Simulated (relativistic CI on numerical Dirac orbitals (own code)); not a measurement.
# Line list: Forbidden lines, Ts99+

Method of calculation: Dirac-Coulomb-Breit CI, KLI orbitals optimised for each configuration, model QED, unscaled Slater integrals (own radial code, finite nucleus).

Configurations in the expansion (outside the closed core [Ne]): 3s²3p⁶, 3s²3p⁵3d, 3s3p⁶3d, 3s²3p⁵4s, 3s²3p⁵4p, 3s²3p⁵4d, 3s²3p⁵4f, 3s3p⁶4s, 3s3p⁶4p, 3s²3p⁵5s, 3s²3p⁵5p, 3s3p⁶4d, 3p⁶3d4p, 3s3p⁶4f, 3s²3p⁵5d, 3s²3p⁵5f, 3s²3p⁵5g, 3s²3p⁵6s, 3s²3p⁵6p, 3s²3p⁵6d, 3s3p⁶5s, 3s3p⁶5p, 3p⁶3d², 3p⁵3d³, 3p⁵3d²4s, 3p⁵3d²4p, 3p⁵3d²4d, 3p⁵3d²4f, 3p⁶3d4s, 3p⁵3d4s², 3p⁵3d4s4p, 3p⁵3d4s4d, 3p⁵3d4s4f. Double excitations out of closed p, d and f shells are left out; levels of such configurations are missing from the list, as are those of other unlisted configurations, and high levels can miss mixing partners. These lack a partner that the ground configuration has and come out too high: 3s²3p⁵5s, 3s²3p⁵5p, 3s²3p⁵5d, 3s²3p⁵5f, 3s²3p⁵5g.

```csv
λ vac (nm),Lower,Upper,Type,A (s⁻¹),gf,Branching (%)
0.15880,3s²3p⁵3d ³P°0 [2],3s²3p⁵4d ¹D°2 [32],E2,8.51e+10,1.61e-04,2.6
0.15914,3s²3p⁵3d ³P°1 [3],3s²3p⁵4d ³D°3 [33],E2,1.20e+11,3.19e-04,3.7
0.15914,3s²3p⁵3d ³F°3 [4],3s²3p⁵4d ³D°3 [33],E2,1.31e+11,3.48e-04,4.0
0.15938,3s²3p⁵3d ³F°3 [4],3s²3p⁵4d ³F°4 [30],E2,2.13e+11,7.31e-04,6.7
0.15947,3s²3p⁵3d ³D°2 [5],3s²3p⁵4d ¹D°2 [32],E2,1.57e+11,3.00e-04,4.8
0.15958,3s²3p⁵3d ³D°2 [5],3s²3p⁵4d ³F°4 [30],E2,8.50e+10,2.92e-04,2.7
0.17318,3s²3p⁵3d ³F°4 [6],3s²3p⁵4d ³D°3 [33],E2,3.79e+11,1.19e-03,11.7
0.17346,3s²3p⁵3d ³F°4 [6],3s²3p⁵4d ³F°4 [30],E2,7.70e+11,3.12e-03,24.2
0.17347,3s²3p⁵3d ¹D°2 [7],3s²3p⁵4d ³D°3 [33],E2,3.75e+11,1.18e-03,11.6
0.17362,3s²3p⁵3d ¹D°2 [7],3s²3p⁵4d ¹D°2 [32],E2,1.14e+11,2.57e-04,3.5
0.17393,3s²3p⁵3d ³D°3 [8],3s²3p⁵4d ³D°3 [33],E2,2.80e+11,8.89e-04,8.6
0.17408,3s²3p⁵3d ³D°3 [8],3s²3p⁵4d ¹D°2 [32],E2,5.22e+11,1.19e-03,16.0
0.17421,3s²3p⁵3d ³D°3 [8],3s²3p⁵4d ³F°4 [30],E2,2.86e+11,1.17e-03,9.0
0.17538,3s²3p⁵3d ¹P°1 [9],3s²3p⁵4d ¹D°2 [32],E2,3.75e+11,8.64e-04,11.5
0.21784,3s²3p⁵3d ³F°2 [10],3s²3p⁵4s ³P°0 [48],E2,5.23e+11,3.72e-04,17.8
0.21806,3s²3p⁵3d ³P°0 [2],3s²3p⁵4s ³P°2 [18],E2,5.34e+10,1.90e-04,4.8
0.21893,3s²3p⁵3d ³P°1 [3],3s²3p⁵4s ³P°2 [18],E2,1.46e+11,5.25e-04,13.1
0.21893,3s²3p⁵3d ³F°3 [4],3s²3p⁵4s ³P°2 [18],E2,1.47e+11,5.27e-04,13.1
0.21931,3s²3p⁵3d ³D°2 [5],3s²3p⁵4s ³P°2 [18],E2,1.82e+11,6.56e-04,16.3
0.23000,3s3p⁶3d ¹D2 [17],3p⁶3d² ¹S0 [88],E2,6.87e+11,5.45e-04,n/a
0.23052,3s3p⁶3d ³D1 [12],3p⁶3d² ³P1 [53],E2,3.22e+11,7.71e-04,n/a
0.23070,3s3p⁶3d ³D3 [16],3p⁶3d² ¹D2 [87],E2,1.45e+11,5.79e-04,n/a
0.23106,3s3p⁶3d ³D1 [12],3p⁶3d² ³P2 [51],E2,2.42e+11,9.68e-04,n/a
0.23153,3s3p⁶3d ³D2 [13],3p⁶3d² ¹G4 [52],E2,3.32e+11,2.40e-03,n/a
0.23153,3s3p⁶3d ³D3 [16],3p⁶3d² ³F4 [86],E2,4.58e+11,3.31e-03,n/a
0.23191,3s3p⁶3d ³D1 [12],3p⁶3d² ³F3 [50],E2,1.39e+11,7.86e-04,n/a
0.23197,3s3p⁶3d ¹D2 [17],3p⁶3d² ¹D2 [87],E2,5.62e+11,2.27e-03,n/a
0.23254,3s3p⁶3d ³D2 [13],3p⁶3d² ³F3 [50],E2,2.17e+11,1.23e-03,n/a
0.23280,3s3p⁶3d ¹D2 [17],3p⁶3d² ³F4 [86],E2,2.36e+11,1.73e-03,n/a
0.24601,3s²3p⁵3d ³P°2 [14],3s²3p⁵4s ³P°0 [48],E2,5.92e+11,5.37e-04,20.1
0.24641,3s²3p⁵3d ³F°4 [6],3s²3p⁵4s ³P°2 [18],E2,3.56e+11,1.62e-03,31.9
0.24794,3s²3p⁵3d ³D°3 [8],3s²3p⁵4s ³P°2 [18],E2,1.60e+11,7.36e-04,14.3
0.26258,3s3p⁶3d ³D3 [16],3p⁶3d² ³P2 [51],E2,1.34e+11,6.93e-04,n/a
0.26336,3s3p⁶3d ³D1 [12],3p⁶3d² ³F2 [42],E2,1.03e+11,5.37e-04,n/a
0.26367,3s3p⁶3d ³D3 [16],3p⁶3d² ³F3 [50],E2,9.94e+10,7.25e-04,n/a
0.26400,3s3p⁶3d ¹D2 [17],3p⁶3d² ¹G4 [52],E2,1.13e+11,1.06e-03,n/a
0.26419,3s3p⁶3d ³D2 [13],3p⁶3d² ³F2 [42],E2,2.28e+11,1.19e-03,n/a
0.32518,3s²3p⁵3d ³F°4 [6],3s²3p⁵3d ³F°3 [15],M1,2.54e+11,2.82e-03,48.9
0.32587,3s²3p⁵3d ³F°4 [6],3s²3p⁵3d ³P°2 [14],E2,7.61e+10,6.06e-04,14.6
0.32689,3s²3p⁵3d ¹D°2 [7],3s²3p⁵3d ³P°2 [14],M1,1.53e+11,1.22e-03,29.3
0.32762,3s²3p⁵3d ³F°3 [4],3s²3p⁵3d ³F°2 [10],M1,2.74e+11,2.20e-03,53.3
0.32784,3s²3p⁵3d ³D°3 [8],3s²3p⁵3d ³F°3 [15],M1,1.09e+11,1.23e-03,20.9
0.32846,3s²3p⁵3d ³D°2 [5],3s²3p⁵3d ³F°2 [10],M1,9.73e+10,7.87e-04,18.9
0.32854,3s²3p⁵3d ³D°3 [8],3s²3p⁵3d ³P°2 [14],M1,1.22e+11,9.83e-04,23.3
0.33317,3s²3p⁵3d ¹P°1 [9],3s²3p⁵3d ³P°2 [14],M1,1.18e+11,9.79e-04,22.6
```

Terms are leading LS components. Brackets give the number of a level in order of energy, since labels repeat. The list gives strong lines, with weight on those to low levels, among the lowest 400 of 2050 levels, so that lines to higher ones, which can be the strongest, are missing. Levels whose partners in the same complex of configurations lie outside the list can be far off, and so can their lines. Rates are taken at the computed energies, electric ones in the length gauge.

At this charge energies of transitions that change n are usually good to better than 1 %, and those within a shell (Δn = 0) to a few per cent.

LS names give the leading component of a level, which can be under half, so a name can repeat, a term be missing and a line seem to break the LS rules.

The calculation behind this took 4.3 s of wall time on one thread of Arm Neoverse V2. The host was shared with other jobs.
